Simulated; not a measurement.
```yaml
crystal:
  periodic: [false, false, false]
  atoms:
    - {symbol: Br, position_ang: [-1.350784, -1.763407, 2.309002]}
    - {symbol: C, position_ang: [-1.670578, 4.237060, 2.282566]}
    - {symbol: C, position_ang: [-0.947032, 4.484596, 1.103646]}
    - {symbol: C, position_ang: [-0.417339, 3.408976, 0.364251]}
    - {symbol: C, position_ang: [-0.620824, 2.099862, 0.818442]}
    - {symbol: I, position_ang: [0.254351, 0.315075, -0.402774]}
    - {symbol: C, position_ang: [0.889627, -1.764234, -1.249384]}
    - {symbol: C, position_ang: [1.665752, -1.824399, -2.413514]}
    - {symbol: C, position_ang: [2.045908, -3.081309, -2.923382]}
    - {symbol: C, position_ang: [1.644940, -4.256374, -2.265210]}
    - {symbol: C, position_ang: [0.865188, -4.173590, -1.097689]}
    - {symbol: C, position_ang: [0.482643, -2.921124, -0.581024]}
    - {symbol: C, position_ang: [-1.338472, 1.834310, 1.986885]}
    - {symbol: C, position_ang: [-1.864650, 2.914610, 2.720381]}
    - {symbol: H, position_ang: [-2.084408, 5.079143, 2.861369]}
    - {symbol: H, position_ang: [-0.792428, 5.520386, 0.755241]}
    - {symbol: H, position_ang: [0.151326, 3.601526, -0.562052]}
    - {symbol: H, position_ang: [1.979661, -0.900324, -2.929270]}
    - {symbol: H, position_ang: [2.658824, -3.140669, -3.839195]}
    - {symbol: H, position_ang: [1.942694, -5.239936, -2.664403]}
    - {symbol: H, position_ang: [0.549976, -5.095038, -0.579454]}
    - {symbol: H, position_ang: [-0.128857, -2.836142, 0.343335]}
    - {symbol: H, position_ang: [-1.482626, 0.782600, 2.316896]}
    - {symbol: H, position_ang: [-2.432896, 2.718427, 3.645357]}
basis:
  gaussian: {orbitals: def2-TZVP, initial_orbitals: start.molden}
total_charge: -1
magnetization: {spin_polarized: true, initial_magnetization: 1}
hamiltonian: {xc: pbe0, dispersion: d4}
scf: {omitted_lower_state_checks: [starts]}
output: {orbitals: {seedname: orbitals}}
```

The file start.molden holds the orbitals of an earlier run on this structure, at another level or in another basis.

```sh
$ dft run in.yaml --threads 4 --pin off --events-out ev --progress --plain --max-ram 6963MiB
```

Problem. Does this run fit into the memory that it is given?

Solution. No. It has 530 basis functions, and the program plans for 10 GiB where 7 GiB are given.

The PBE0-D4/def2-TZVP single point behind this (24 atoms in its input) lasted 16 s of wall time on 4 threads of Arm Neoverse V1. The host was shared, and the program was a development build.
